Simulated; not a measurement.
Valence configurations of Ra I (all share [Rn]). Calculated with a radial shooting solver on a logarithmic mesh with Libxc functionals: scalar-relativistic Kohn-Sham, PBE, spin-polarised, spherical densities, point nucleus; open shells are filled with parallel spins first (spin-orbit coupling, left out, can overturn this in heavy ions). Energies are relative to 7s2; eigenvalues in eV for spin up.

valence          E (eV)  moment (Bohr magnetons)   e(5f)   e(6d)   e(7p)   e(7s)
7s2               0.000                        0       -       -       -  -3.282
7s1.5 7p0.5       1.047                        1       -       -  -1.492  -3.845
5f1 7s1           4.219                        2  -0.408       -       -  -5.685
6d0.5 7s1.5       0.881                        1       -  -1.369       -  -3.380
6d1 7s1           1.562                        2       -  -1.374       -  -3.418
7s1 7p1           1.966                        2       -       -  -1.829  -4.297
5f1 7s0.5 7p0.5   5.650                        2  -0.339       -  -2.819  -5.597
6d2               3.592                        2       -  -1.234       -       -

NIST lists [Rn] 7s2 as the ground configuration; this level of theory agrees among the configurations tried. The energies are those of spherical high-spin densities, not of single terms. No valid solution was reached for [Rn] 5f0.5 7s1.5.

Cost: 9 timed runs behind this (1 unconverged or failed) lasted 0.34 to 4.1 s of wall time each (median 0.44 s), on one thread (processor not recorded).
